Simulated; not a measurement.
## Nudged elastic band run: BH7NOP

Input file:

```yaml
crystal:
  periodic: [false, false, false]
  atoms:
    - { symbol: B, position_ang: [0.731559, -0.457914, -0.62506] }
    - { symbol: H, position_ang: [1.323728, -0.361454, 0.445643] }
    - { symbol: "N", position_ang: [1.083916, -1.508516, -1.501503] }
    - { symbol: H, position_ang: [1.803183, -2.193814, -1.285219] }
    - { symbol: H, position_ang: [0.626676, -1.644022, -2.404338] }
    - { symbol: O, position_ang: [-0.2567, 0.42241, -0.99191] }
    - { symbol: H, position_ang: [-0.401577, 1.099043, -0.297667] }
    - { symbol: P, position_ang: [-0.381248, 2.61718, 1.606242] }
    - { symbol: H, position_ang: [-1.450081, 2.919764, 2.519674] }
    - { symbol: H, position_ang: [0.088785, 3.974644, 1.550236] }
    - { symbol: H, position_ang: [0.535059, 2.240079, 2.647001] }
basis:
  gaussian: { orbitals: def2-SVP }
hamiltonian:
  xc: pbe
  dispersion: d4
neb:
  order_check: false
  images: 5
  f_tol: 0.05
  max_iterations: 60
  final_atoms:
    - { symbol: B, position_ang: [-0.23099199, 0.90019996, -0.2291443] }
    - { symbol: H, position_ang: [1.46273092, -1.17281103, 1.70633005] }
    - { symbol: "N", position_ang: [0.9783749, 0.20484786, -0.4906297] }
    - { symbol: H, position_ang: [1.0372062, -0.67204829, -1.01208416] }
    - { symbol: H, position_ang: [1.88997107, 0.56248641, -0.2088285] }
    - { symbol: O, position_ang: [-1.46592258, 0.4602314, -0.65225464] }
    - { symbol: H, position_ang: [-1.42939709, -0.37284964, -1.15707982] }
    - { symbol: P, position_ang: [-0.24472786, 2.48210785, 0.92291234] }
    - { symbol: H, position_ang: [1.01086158, 3.01746747, 0.46106864] }
    - { symbol: H, position_ang: [-1.0247616, 3.28890083, 0.02304746] }
    - { symbol: H, position_ang: [1.71995645, -1.59113282, 2.29976163] }
  initial_path:
    images:
      - { positions_ang: [[0.731559, -0.457914, -0.62506], [1.323728, -0.361454, 0.445643], [1.083916, -1.508516, -1.501503], [1.803183, -2.193814, -1.285219], [0.626676, -1.644022, -2.404338], [-0.2567, 0.42241, -0.99191], [-0.401577, 1.099043, -0.297667], [-0.381248, 2.61718, 1.606242], [-1.450081, 2.919764, 2.519674], [0.088785, 3.974644, 1.550236], [0.535059, 2.240079, 2.647001]] }
      - { positions_ang: [[0.47060451, -0.29200447, -0.4291563], [0.83731513, -0.24106543, 0.79703673], [1.16435674, -1.02902817, -1.24807988], [1.77387287, -1.80319968, -1.1891347], [1.04333105, -0.82710559, -1.92518047], [-0.57995208, 0.34043322, -0.92942488], [-0.87611983, 0.52536338, -0.41484527], [-0.18454919, 2.44358546, 1.31374048], [-0.7339405, 2.62908979, 2.36670956], [0.43780523, 3.58098234, 1.0033836], [0.35057607, 1.78034914, 2.31805012]] }
      - { positions_ang: [[0.20965001, -0.12609494, -0.2332526], [0.35090226, -0.12067685, 1.14843046], [1.24479747, -0.54954033, -0.99465675], [1.74456274, -1.41258535, -1.0930504], [1.4599861, -0.01018918, -1.44602294], [-0.90320416, 0.25845644, -0.86693976], [-1.35066265, -0.04831624, -0.53202353], [0.01214961, 2.26999092, 1.02123897], [-0.0178, 2.33841559, 2.21374513], [0.78682546, 3.18732067, 0.45653119], [0.16609315, 1.32061927, 1.98909924]] }
      - { positions_ang: [[-0.05130448, 0.0398146, -0.03734889], [-0.1355106, -0.00028828, 1.49982419], [1.32523821, -0.0700525, -0.74123363], [1.71525261, -1.02197103, -0.9969661], [1.87664115, 0.80672724, -0.96686542], [-1.22645624, 0.17647965, -0.80445464], [-1.82520548, -0.62199585, -0.6492018], [0.20884842, 2.09639637, 0.72873745], [0.6983405, 2.04774138, 2.06078069], [1.13584569, 2.79365901, -0.09032121], [-0.01838978, 0.86088941, 1.66014835]] }
      - { positions_ang: [[-0.11120032, 0.32660972, -0.10128069], [0.39723657, -0.3911292, 1.56865948], [1.20961711, 0.02158095, -0.65769899], [1.48923714, -0.90533011, -1.00200545], [1.88108446, 0.72531363, -0.71418644], [-1.30627835, 0.27106357, -0.75372131], [-1.69326935, -0.53894712, -0.81849447], [0.05765633, 2.22496687, 0.79346241], [0.80251419, 2.37098341, 1.52754334], [0.41564326, 2.95873962, -0.05253165], [0.56105896, 0.04354867, 1.87335278]] }
      - { positions_ang: [[-0.17109616, 0.61340484, -0.1652125], [0.92998375, -0.78197011, 1.63749476], [1.093996, 0.11321441, -0.57416434], [1.26322167, -0.7886892, -1.0070448], [1.88552777, 0.64390002, -0.46150747], [-1.38610047, 0.36564749, -0.70298797], [-1.56133322, -0.45589838, -0.98778715], [-0.09353577, 2.35353736, 0.85818737], [0.90668788, 2.69422544, 0.99430599], [-0.30455917, 3.12382022, -0.0147421], [1.14050771, -0.77379208, 2.08655721]] }
      - { positions_ang: [[-0.23099199, 0.90019996, -0.2291443], [1.46273092, -1.17281103, 1.70633005], [0.9783749, 0.20484786, -0.4906297], [1.0372062, -0.67204829, -1.01208416], [1.88997107, 0.56248641, -0.2088285], [-1.46592258, 0.4602314, -0.65225464], [-1.42939709, -0.37284964, -1.15707982], [-0.24472786, 2.48210785, 0.92291234], [1.01086158, 3.01746747, 0.46106864], [-1.0247616, 3.28890083, 0.02304746], [1.71995645, -1.59113282, 2.29976163]] }
```

Launched with:

```bash
$ dft run input.yaml --threads 2 --pin off --max-ram 3072MiB --backend cpu --events-out ev --progress --plain --runs-dir out
```

Output, in part (warnings, iteration lines):

```
NEB end point (image 0): max|allowed force component| = 2.600e-2 eV/Å (the criterion of neb.relax_end_points is 1.000e-2)
NEB end point (image 6): max|allowed force component| = 2.138e-2 eV/Å (the criterion of neb.relax_end_points is 1.000e-2)
NEB iter   1: max|band force component| = 5.720e1 eV/Å  barrier→ = 17.2224 eV  barrier← = 16.9339 eV  Δτ_max = 0.2000 Å  (196 SCF iters)
NEB iter   2: max|band force component| = 1.187e1 eV/Å  barrier→ = 4.7045 eV  barrier← = 4.4160 eV  Δτ_max = 0.2000 Å  (166 SCF iters)
NEB iter   3: max|band force component| = 7.179e0 eV/Å  barrier→ = 2.8973 eV  barrier← = 2.6088 eV  Δτ_max = 0.1998 Å  (160 SCF iters)
NEB iter   4: max|band force component| = 2.482e0 eV/Å  barrier→ = 2.5482 eV  barrier← = 2.2597 eV  Δτ_max = 0.2000 Å  (157 SCF iters)
NEB iter   5: max|band force component| = 1.602e0 eV/Å  barrier→ = 2.2757 eV  barrier← = 1.9872 eV  Δτ_max = 0.1998 Å  (157 SCF iters)
NEB iter   6: max|band force component| = 9.138e-1 eV/Å  barrier→ = 2.1042 eV  barrier← = 1.8157 eV  Δτ_max = 0.1999 Å  (139 SCF iters)
NEB iter   7: max|band force component| = 1.990e0 eV/Å  barrier→ = 2.0022 eV  barrier← = 1.7137 eV  Δτ_max = 0.1000 Å  (139 SCF iters)
NEB iter   8: max|band force component| = 8.619e-1 eV/Å  barrier→ = 1.8015 eV  barrier← = 1.5130 eV  Δτ_max = 0.1967 Å  (142 SCF iters)
NEB iter   9: max|band force component| = 1.375e0 eV/Å  barrier→ = 1.6214 eV  barrier← = 1.3329 eV  Δτ_max = 0.1007 Å  (146 SCF iters)
NEB iter  10: max|band force component| = 5.264e-1 eV/Å  barrier→ = 1.5255 eV  barrier← = 1.2370 eV  CI = image 3  Δτ_max = 0.1970 Å  (138 SCF iters)
NEB iter  11: max|band force component| = 6.056e-1 eV/Å  barrier→ = 1.4954 eV  barrier← = 1.2069 eV  CI = image 3  Δτ_max = 0.2000 Å  (140 SCF iters)
NEB iter  12: max|band force component| = 8.069e-1 eV/Å  barrier→ = 1.5342 eV  barrier← = 1.2457 eV  CI = image 3  Δτ_max = 0.1965 Å  (143 SCF iters)
NEB iter  13: max|band force component| = 9.113e-1 eV/Å  barrier→ = 1.4785 eV  barrier← = 1.1900 eV  CI = image 3  Δτ_max = 0.2000 Å  (144 SCF iters)
NEB iter  14: max|band force component| = 8.710e-1 eV/Å  barrier→ = 1.2986 eV  barrier← = 1.0101 eV  CI = image 3  Δτ_max = 0.1960 Å  (144 SCF iters)
NEB iter  15: max|band force component| = 6.682e-1 eV/Å  barrier→ = 1.2193 eV  barrier← = 0.9308 eV  CI = image 3  Δτ_max = 0.1969 Å  (148 SCF iters)
NEB iter  16: max|band force component| = 7.282e-1 eV/Å  barrier→ = 1.2180 eV  barrier← = 0.9295 eV  CI = image 3  Δτ_max = 0.1960 Å  (143 SCF iters)
NEB iter  17: max|band force component| = 5.735e-1 eV/Å  barrier→ = 1.1600 eV  barrier← = 0.8715 eV  CI = image 3  Δτ_max = 0.1983 Å  (145 SCF iters)
NEB iter  18: max|band force component| = 6.704e-1 eV/Å  barrier→ = 1.1609 eV  barrier← = 0.8724 eV  CI = image 3  Δτ_max = 0.1965 Å  (144 SCF iters)
NEB iter  19: max|band force component| = 5.915e-1 eV/Å  barrier→ = 1.1163 eV  barrier← = 0.8278 eV  CI = image 3  Δτ_max = 0.1985 Å  (146 SCF iters)
NEB iter  20: max|band force component| = 8.982e-1 eV/Å  barrier→ = 1.1136 eV  barrier← = 0.8251 eV  CI = image 3  Δτ_max = 0.1004 Å  (147 SCF iters)
NEB iter  21: max|band force component| = 8.029e-1 eV/Å  barrier→ = 1.0516 eV  barrier← = 0.7631 eV  CI = image 3  Δτ_max = 0.1000 Å  (141 SCF iters)
NEB iter  22: max|band force component| = 7.655e-1 eV/Å  barrier→ = 1.0125 eV  barrier← = 0.7240 eV  CI = image 3  Δτ_max = 0.1990 Å  (141 SCF iters)
NEB iter  23: max|band force component| = 6.489e-1 eV/Å  barrier→ = 0.9539 eV  barrier← = 0.6654 eV  CI = image 3  Δτ_max = 0.1965 Å  (139 SCF iters)
NEB iter  24: max|band force component| = 5.968e-1 eV/Å  barrier→ = 0.8933 eV  barrier← = 0.6048 eV  CI = image 3  Δτ_max = 0.1994 Å  (135 SCF iters)
NEB iter  25: max|band force component| = 6.306e-1 eV/Å  barrier→ = 0.9556 eV  barrier← = 0.6671 eV  CI = image 3  Δτ_max = 0.1989 Å  (134 SCF iters)
NEB iter  26: max|band force component| = 7.350e-1 eV/Å  barrier→ = 0.9983 eV  barrier← = 0.7098 eV  CI = image 3  Δτ_max = 0.2000 Å  (140 SCF iters)
NEB iter  27: max|band force component| = 5.937e-1 eV/Å  barrier→ = 0.9399 eV  barrier← = 0.6514 eV  CI = image 3  Δτ_max = 0.1989 Å  (143 SCF iters)
NEB iter  28: max|band force component| = 7.449e-1 eV/Å  barrier→ = 0.9867 eV  barrier← = 0.6982 eV  CI = image 3  Δτ_max = 0.1974 Å  (138 SCF iters)
NEB iter  29: max|band force component| = 9.002e-1 eV/Å  barrier→ = 0.9986 eV  barrier← = 0.7101 eV  CI = image 3  Δτ_max = 0.2000 Å  (143 SCF iters)
NEB iter  30: max|band force component| = 5.245e-1 eV/Å  barrier→ = 0.9831 eV  barrier← = 0.6946 eV  CI = image 3  Δτ_max = 0.1970 Å  (146 SCF iters)
NEB iter  31: max|band force component| = 6.827e-1 eV/Å  barrier→ = 0.9830 eV  barrier← = 0.6945 eV  CI = image 3  Δτ_max = 0.1873 Å  (141 SCF iters)
NEB iter  32: max|band force component| = 4.222e-1 eV/Å  barrier→ = 0.9556 eV  barrier← = 0.6671 eV  CI = image 3  Δτ_max = 0.0945 Å  (143 SCF iters)
NEB iter  33: max|band force component| = 5.438e-1 eV/Å  barrier→ = 0.9756 eV  barrier← = 0.6871 eV  CI = image 3  Δτ_max = 0.0945 Å  (133 SCF iters)
NEB iter  34: max|band force component| = 6.428e-1 eV/Å  barrier→ = 0.9702 eV  barrier← = 0.6817 eV  CI = image 3  Δτ_max = 0.1855 Å  (140 SCF iters)
NEB iter  35: max|band force component| = 5.361e-1 eV/Å  barrier→ = 0.9616 eV  barrier← = 0.6731 eV  CI = image 3  Δτ_max = 0.1988 Å  (143 SCF iters)
NEB iter  36: max|band force component| = 6.110e-1 eV/Å  barrier→ = 0.9618 eV  barrier← = 0.6733 eV  CI = image 3  Δτ_max = 0.1992 Å  (143 SCF iters)
NEB iter  37: max|band force component| = 3.834e-1 eV/Å  barrier→ = 0.9915 eV  barrier← = 0.7030 eV  CI = image 3  Δτ_max = 0.1639 Å  (143 SCF iters)
NEB iter  38: max|band force component| = 4.139e-1 eV/Å  barrier→ = 0.9669 eV  barrier← = 0.6784 eV  CI = image 3  Δτ_max = 0.1961 Å  (141 SCF iters)
NEB iter  39: max|band force component| = 3.688e-1 eV/Å  barrier→ = 0.9521 eV  barrier← = 0.6636 eV  CI = image 3  Δτ_max = 0.0999 Å  (145 SCF iters)
NEB iter  40: max|band force component| = 2.685e-1 eV/Å  barrier→ = 0.9665 eV  barrier← = 0.6780 eV  CI = image 3  Δτ_max = 0.1331 Å  (139 SCF iters)
NEB iter  41: max|band force component| = 4.377e-1 eV/Å  barrier→ = 0.9554 eV  barrier← = 0.6669 eV  CI = image 3  Δτ_max = 0.1969 Å  (140 SCF iters)
NEB iter  42: max|band force component| = 2.836e-1 eV/Å  barrier→ = 0.9436 eV  barrier← = 0.6551 eV  CI = image 3  Δτ_max = 0.1968 Å  (143 SCF iters)
NEB iter  43: max|band force component| = 2.826e-1 eV/Å  barrier→ = 0.9531 eV  barrier← = 0.6646 eV  CI = image 3  Δτ_max = 0.1991 Å  (145 SCF iters)
NEB iter  44: max|band force component| = 4.134e-1 eV/Å  barrier→ = 0.9831 eV  barrier← = 0.6946 eV  CI = image 3  Δτ_max = 0.0998 Å  (147 SCF iters)
NEB iter  45: max|band force component| = 2.148e-1 eV/Å  barrier→ = 0.9622 eV  barrier← = 0.6737 eV  CI = image 3  Δτ_max = 0.1737 Å  (139 SCF iters)
NEB iter  46: max|band force component| = 2.608e-1 eV/Å  barrier→ = 0.9495 eV  barrier← = 0.6610 eV  CI = image 3  Δτ_max = 0.0870 Å  (134 SCF iters)
NEB iter  47: max|band force component| = 1.926e-1 eV/Å  barrier→ = 0.9553 eV  barrier← = 0.6668 eV  CI = image 3  Δτ_max = 0.0869 Å  (135 SCF iters)
NEB iter  48: max|band force component| = 2.937e-1 eV/Å  barrier→ = 0.9408 eV  barrier← = 0.6523 eV  CI = image 3  Δτ_max = 0.0862 Å  (131 SCF iters)
NEB iter  49: max|band force component| = 2.306e-1 eV/Å  barrier→ = 0.9555 eV  barrier← = 0.6670 eV  CI = image 3  Δτ_max = 0.1366 Å  (140 SCF iters)
NEB iter  50: max|band force component| = 2.327e-1 eV/Å  barrier→ = 0.9384 eV  barrier← = 0.6499 eV  CI = image 3  Δτ_max = 0.0677 Å  (140 SCF iters)
NEB iter  51: max|band force component| = 2.744e-1 eV/Å  barrier→ = 0.9498 eV  barrier← = 0.6613 eV  CI = image 3  Δτ_max = 0.1340 Å  (140 SCF iters)
NEB iter  52: max|band force component| = 4.020e-1 eV/Å  barrier→ = 0.9399 eV  barrier← = 0.6514 eV  CI = image 3  Δτ_max = 0.1358 Å  (135 SCF iters)
NEB iter  53: max|band force component| = 1.780e-1 eV/Å  barrier→ = 0.9497 eV  barrier← = 0.6612 eV  CI = image 3  Δτ_max = 0.1959 Å  (141 SCF iters)
NEB iter  54: max|band force component| = 3.371e-1 eV/Å  barrier→ = 0.9173 eV  barrier← = 0.6288 eV  CI = image 3  Δτ_max = 0.1982 Å  (145 SCF iters)
NEB iter  55: max|band force component| = 2.109e-1 eV/Å  barrier→ = 0.9465 eV  barrier← = 0.6580 eV  CI = image 3  Δτ_max = 0.1424 Å  (144 SCF iters)
NEB iter  56: max|band force component| = 2.111e-1 eV/Å  barrier→ = 0.9205 eV  barrier← = 0.6320 eV  CI = image 3  Δτ_max = 0.1956 Å  (140 SCF iters)
NEB iter  57: max|band force component| = 5.766e-1 eV/Å  barrier→ = 0.8129 eV  barrier← = 0.5244 eV  CI = image 3  Δτ_max = 0.1965 Å  (138 SCF iters)
NEB iter  58: max|band force component| = 2.556e-1 eV/Å  barrier→ = 0.9175 eV  barrier← = 0.6290 eV  CI = image 3  Δτ_max = 0.1951 Å  (138 SCF iters)
NEB iter  59: max|band force component| = 3.466e-1 eV/Å  barrier→ = 0.9328 eV  barrier← = 0.6443 eV  CI = image 3  Δτ_max = 0.0996 Å  (140 SCF iters)
NEB iter  60: max|band force component| = 3.305e-1 eV/Å  barrier→ = 0.9442 eV  barrier← = 0.6557 eV  CI = image 3  Δτ_max = 0.1966 Å  (138 SCF iters)
Error: NEB band did not converge after 60 iterations: max|band force component| = 3.30e-1 eV/Å (threshold 5.0e-2); raise `neb.max_iterations` in a new run, which can start from the last band evaluated (`neb.initial_path`, with `crystal.atoms` and `neb.final_atoms` set to its first and last images), …
```

It did not converge within its limit. The band didn't meet its force threshold, so its energies are provisional: the largest band force was still 0.33 eV/Å, and over the last iterations the top moved between 0.92 and 0.94 eV. Neighbouring images lie up to 3.4 Å apart, so the band is torn or far too coarse. The orbitals stay closed-shell, which can raise the energy where a bond breaks towards radicals; this wasn't checked here.

Final band (atoms are numbered from 1 in the order of the input):

```tsv
image	path coordinate (Å)	energy (kcal/mol)	B1–H2 (Å)	P8–H11 (Å)	B1–P8 (Å)
0	0.00	0.0	1.23	1.44	3.96
1	3.00	0.7	1.22	1.44	3.70
2	5.99	1.9	1.22	1.44	3.75
3	8.99	21.8	1.23	1.45	3.61
4	12.35	11.9	2.69	2.78	2.00
5	15.72	6.6	3.38	5.19	1.96
6	19.08	6.7	3.30	4.73	1.96
```

Run time: 7 min on 2 threads of Arm Neoverse V1, on a shared host, peak memory 0.13 GiB.
